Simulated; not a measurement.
Reactions of C₂H₇BOSi (`BOC(=C)[SiH3]`).

Computed with an electronic-structure code on PBE0-D4/def2-TZVP structures; ΔE is electronic, products minus reactants. CCSD(T)/CBS is the MP2 limit (def2-TZVPP, def2-QZVPP) plus CCSD(T) − MP2 in def2-TZVPP, frozen cores. This one scheme is used for every species. Double bonds are as drawn, so ΔE can hold a change between cis and trans. For Ge outer-core shells are correlated without core-valence functions, which leaves a few kJ/mol of doubt a bond. Scalar relativity is left out up to krypton. Each species was taken in one conformer, which may not be the lowest.

```tsv
reaction	MP2/CBS(def2) (kJ/mol)	CCSD(T)/CBS(def2) (kJ/mol)
`BOC(=C)[SiH3]` + `CN[SiH3]` → `BN(C)[SiH3]` + `C=C(O)[SiH3]`	-8	-6
`BOC(=C)[SiH3]` + `[OH][Al]([Cl])[Cl]` → `[SiH3][O][Al]([Cl])[Cl]` + `BOC=C`	-116	-116
`BOC(=C)[SiH3]` + `CC(N)=O` → `BNC(C)=O` + `C=C(O)[SiH3]`	26	24
`BOC(=C)[SiH3]` + `B/C=C/O` → `B/C=C/O[SiH3]` + `BOC=C`	-82	-80
`BOC(=C)[SiH3]` + `C#CN` → `C#CN[SiH3]` + `BOC=C`	-62	-59
`BOC(=C)[SiH3]` + `CCO` → `BOCC` + `C=C(O)[SiH3]`	-10	-9
`BOC(=C)[SiH3]` + `O[Si](Cl)(Cl)Cl` → `[SiH3]O[Si](Cl)(Cl)Cl` + `BOC=C`	-116	-114
`BOC(=C)[SiH3]` + `C[SiH](F)Cl` → `B[Si](C)(F)Cl` + `C=C(O)[SiH3]`	174	168
`BOC(=C)[SiH3]` + `[OH][GeH3]` → `[SiH3][O][GeH3]` + `BOC=C`	-112	-110
`BOC(=C)[SiH3]` + `C=CNC` → `BN(C)C=C` + `C=C(O)[SiH3]`	-22	-20
```

Largest T1 diagnostic: 0.015, for `BNC(C)=O`.

Wall times of runs on species here: PBE0-D4/def2-TZVP vibrational analysis (17 runs), 11 s to 3.8 min each. They ran on 2 to 4 threads of various AMD EPYC, Arm Neoverse and Intel Xeon processors (where recorded), plus one NVIDIA H100 GPU for one of the runs. Some shared hosts and GPUs; development build.
